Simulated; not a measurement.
Harmonic frequencies (cm⁻¹) at PBE0-D4/def2-TZVP from the program: 30, 53, 91, 92, 130, 261, 319, 327, 386, 469, 517, 574, 619, 694, 769, 808, 922, 979, 996, 1030, 1143, 1283, 1579, 1907, 1919, 2184, 2197, 2562, 2574, 2660.

Each molecule was computed in one conformer, which needn't be the lowest.

**Question.** Which molecule is it?
A. `B[CH2][SnH]([Cl])[Cl]`
B. `[CH3][AlH][SiH2]F`
C. `CNC(S)S`
D. `BOB[SiH2][AlH2]`

**Answer.** D.

Wall times of runs on species here: PBE0-D4/def2-TZVP vibrational analysis (4 runs), 2.3 to 4.1 min each. They ran on 2 to 4 threads of Arm Neoverse V2 (where recorded). Some shared hosts; development build.
